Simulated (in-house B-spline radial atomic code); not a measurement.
The outermost shell (largest non-relativistic mean radius) with and without relativity; Dirac values are averaged over j. Computed with a B-spline radial code for spherical atoms: non-relativistic Hartree-Fock and Dirac-Hartree-Fock, averages of the configuration (point nuclei without relativity, finite nuclei with it).

For ions that NIST doesn't list, the configuration is carried over from the isoelectronic series.

| ion | configuration | outermost shell | radius non-relativistic (bohr) | radius Dirac (bohr) | radius change (%) | level non-relativistic (eV) | level Dirac (eV) | spin-orbit splitting (eV) |
| --- | --- | --- | --- | --- | --- | --- | --- | --- |
| Fl+ | [Rn] 5f14 6d10 7s2 7p1 | 7p | 3.4295 | 3.1717 | -7.5182 | -12.317 | -13.181 | 5.2775 |
| Mc+ | [Rn] 5f14 6d10 7s2 7p2 | 7p | 3.1891 | 2.9603 | -7.1752 | -13.797 | -14.864 | 6.7978 |
| Lv+ | [Rn] 5f14 6d10 7s2 7p3 | ? | ? | ? | ? | ? | ? | ? |
| Ts+ | [Rn] 5f14 6d10 7s2 7p4 | ? | ? | ? | ? | ? | ? | ? |
| Og+ | [Rn] 5f14 6d10 7s2 7p5 | 7p | 2.695 | 2.5169 | -6.6109 | -18.202 | -20.041 | 12.17 |

(1) Fill in the row of Lv+.

(2) Fill in the row of Ts+.

Answers

(1) outermost shell: 7p; radius non-relativistic (bohr): 2.9952; radius Dirac (bohr): 2.7876; radius change (%): -6.9289; level non-relativistic (eV): -15.263; level Dirac (eV): -16.56; spin-orbit splitting (eV): 8.4458.

(2) outermost shell: 7p; radius non-relativistic (bohr): 2.8333; radius Dirac (bohr): 2.6422; radius change (%): -6.7472; level non-relativistic (eV): -16.729; level Dirac (eV): -18.282; spin-orbit splitting (eV): 10.233.

Timing: 10 timed runs behind this needed 0.13 to 3.5 s of wall time each (median 1.3 s), on one thread (processor not recorded).
